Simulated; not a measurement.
Results of a calculation; reference values are marked as such.
Removal energies from the bohrium ion Bh35+, [Xe] 4f14 5d(3/2: 4, 5/2: 0), by Delta-SCF beside the eigenvalue of the level emptied. Level of theory: Dirac Kohn-Sham, BLYP, spin-unpolarised, spherical densities, finite nucleus; Fermi nuclear charge, rms radius of each element as measured or else 0.836 A^(1/3) + 0.57 fm (a radial shooting solver on a logarithmic mesh with Libxc functionals). Sub-shells are occupied by j as written (lower j first in brackets).

| removed from | final configuration | Delta-SCF (eV) | -eigenvalue (eV) |
|---|---|---|---|
| 5d3/2 | [Xe] 4f14 5d(3/2: 3, 5/2: 0) | 1199.0 | 1178.5 |
| 5p3/2 | [Kr] 4d10 4f14 5s2 5p(1/2: 2, 3/2: 3) 5d(3/2: 4, 5/2: 0) | 1348.3 | 1327.3 |
| 5p1/2 | [Kr] 4d10 4f14 5s2 5p(1/2: 1, 3/2: 4) 5d(3/2: 4, 5/2: 0) | 1534.0 | 1510.6 |
| 5s1/2 | [Kr] 4d10 4f14 5s1 5p6 5d(3/2: 4, 5/2: 0) | 1631.7 | 1608.0 |

Cost: 5 timed runs behind this needed 0.1 to 0.11 s of wall time each (median 0.11 s), on one thread (processor not recorded).
